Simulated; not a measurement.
P4+, configuration [Ne] 4f1 (not the ground configuration). Calculated with a radial shooting solver on a logarithmic mesh with Libxc functionals: non-relativistic Kohn-Sham, r2SCAN, spin-polarised, spherical densities, point nucleus; open shells are filled with parallel spins first; meta-GGA in the generalised Kohn-Sham scheme.

Normalised radial functions P(r) = r R(r), r in bohr:

```
   r/bohr * 1s up, o 2s up, + 2p up (the largest magnitude, 2.79, reaches the edge; | marks zero, & curves that meet)
 0.003791                             +o  *
 0.004936                             +o   *
 0.006377                             + o   *
 0.008237                             + o     *
  0.01073                             +  o      *
  0.01385                             +  o        *
   0.0179                             +   o          *
   0.0233                             +    o            *
   0.0301                             |+    o              *
  0.03889                             |+    o                 *
  0.05063                             | +    o                  *
  0.06541                             |  +  o                    *
  0.08449                             |   +o                    *
     0.11                             |  o  +                 *
   0.1421                             o       +          *
   0.1836                         o   |         +   *
    0.239                    o        |       *   +
   0.3088                 o           |   *        +
   0.3989               o             |*           +
   0.5194                o            *           +
   0.6709                   o         *        +
   0.8736                       o     *     +
    1.128                          o  *  +
    1.458                            o*+
    1.898                             &
    2.452                             &
    3.167                             &
    4.124                             &
    5.327                             &
    6.882                             &
    8.961                             &
    11.58                             &
```

1s up: eigenvalue -2160.2 eV, 0 radial nodes, <r> = 0.104 bohr, 90 % of the charge inside 0.186 bohr. 2s up: eigenvalue -243.98 eV, 1 radial node at r = 0.142 bohr, <r> = 0.516 bohr, 90 % of the charge inside 0.808 bohr. 2p up: eigenvalue -193.63 eV, 0 radial nodes, <r> = 0.478 bohr, 90 % of the charge inside 0.796 bohr.

The calculation behind this took 0.18 s of wall time on one thread (processor not recorded).
